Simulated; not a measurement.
`C[O][In]([CH3])[CH](C)C`, charge 0, multiplicity 1.

Problem. Give a relaxed structure at PBE0-D4/def2-TZVP. (Best estimate.)

Solution. Computed: 
```xyz
20

C     0.5170    2.0766   -2.0115
O     0.2512    0.8504   -1.4082
In    0.0552    0.5554    0.5724
C     0.3064    2.3871    1.6602
C    -0.3371   -1.5647    0.7468
C     0.8479   -2.3448    0.1919
C    -1.6198   -1.9046   -0.0012
H     1.4533    2.0353   -2.5865
H    -0.2827    2.3481   -2.7155
H     0.6149    2.9128   -1.2998
H     0.1854    2.2371    2.7324
H     1.3027    2.7879    1.4647
H    -0.4294    3.1152    1.3142
H    -0.4621   -1.8004    1.8075
H     0.6445   -3.4232    0.2218
H     1.0463   -2.0802   -0.8502
H     1.7670   -2.1735    0.7594
H    -1.5561   -1.6149   -1.0535
H    -2.4986   -1.4136    0.4263
H    -1.8058   -2.9862    0.0290
```
Point group Cs.
This is one stationary point; other conformers may exist.

Wall time of a run on this molecule (20 atoms): PBE0-D4/def2-TZVP relaxation, 45 s. It ran on one NVIDIA H100 GPU, with 2 threads of AMD EPYC 7R13. The host and GPU were shared, and the program was a development build.
